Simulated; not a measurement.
`C[O][SnH]([Cl])[S]C`, charge 0, multiplicity 1.

Problem. Give a relaxed structure at PBE0-D4/def2-TZVP. (An estimate is asked.)

Solution. Computed: 
Cartesian coordinates in Å:
```
C -0.329 2.227 -0.631
O -0.633 1.065 0.106
Sn 0.743 0.132 1.131
Cl 2.543 0.007 -0.354
S -0.139 -2.019 1.523
C -0.586 -2.434 -0.193
H -0.055 3.070 0.017
H -1.224 2.510 -1.191
H 0.486 2.065 -1.347
H 1.244 0.993 2.509
H -1.284 -1.705 -0.600
H 0.302 -2.502 -0.821
H -1.067 -3.410 -0.149
```
This is one stationary point; other conformers may exist.

Wall time of a run on this molecule (13 atoms): PBE0-D4/def2-TZVP relaxation, 1.7 min. It ran on one NVIDIA H100 GPU, with 2 threads of AMD EPYC 7R13. The host and GPU were shared, so the time is rough. The program was a development build.
